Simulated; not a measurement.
Ideal-gas functions of CH5BrSi2, SMILES `BrC1[SiH2][SiH2]1` at 800 K and 1 bar, from a frequency run at PBE0-D4/def2-TZVP.

Molar mass 153.13 g/mol, point group Cs (symmetry number 1), electronic degeneracy 1, moments of inertia 100.243, 356.844, 429.36 u Å². Harmonic wavenumbers (cm⁻¹, unscaled): 96, 160, 304, 411, 447, 503, 518, 597, 644, 693, 715, 824, 893, 911, 913, 1114, 2236, 2238, 2265, 2271, 3142.

Use S(trans) = R[1.5 ln M + 2.5 ln T − 1.1517]; rotational temperatures θ = 24.2544 K / I; S(rot) = R[ln(√π/σ · √(T³/θAθBθC)) + 1.5]; for each mode x = 1.438777 ν̃/T, S = R[x/(eˣ − 1) − ln(1 − e⁻ˣ)] and H = RT x/(eˣ − 1); 1 cm⁻¹ = 0.0119627 kJ/mol; R = 8.31446 J/(mol·K).

**Question.** By hand: the entropy, in J/(mol·K).

**Answer.** Translation 192.1. Rotation: θ = 0.242, 0.068, 0.0565 K, giving 129.6. Vibration, mode by mode: 22.93, 18.70, 13.44, 11.01, 10.35, 9.43, 9.20, 8.11, 7.54, 7.00, 6.77, 5.77, 5.21, 5.08, 5.07, 3.80, 0.76, 0.76, 0.73, 0.72, 0.19, in all 152.6. Electronic 0.0. Sum 474.3 J/(mol·K).

**Question.** By hand: H − E and G − E in kJ/mol, counted from the electronic energy.

**Answer.** Zero-point energy ½ × 21895 × 0.0119627 = 131.0; thermal vibration 62.6; translation, rotation and pV give 4 RT = 26.6. H − E = 220.2 kJ/mol, and G − E = 220.2 − 800 × 474.3/1000 = -159.2 kJ/mol.

Vibration gives 32 % of the entropy, 22.9 J/(mol·K) of it from the mode under 150 cm⁻¹: soft modes count most, and the harmonic formula is weakest for them.

Wall times of runs on this molecule (9 atoms): PBE0-D4/def2-TZVP relaxation, 33 s; PBE0-D4/def2-TZVP vibrational analysis, 2.4 min. They ran on 4 threads of Arm Neoverse V1. The hosts were shared with other jobs. The program was a development build.
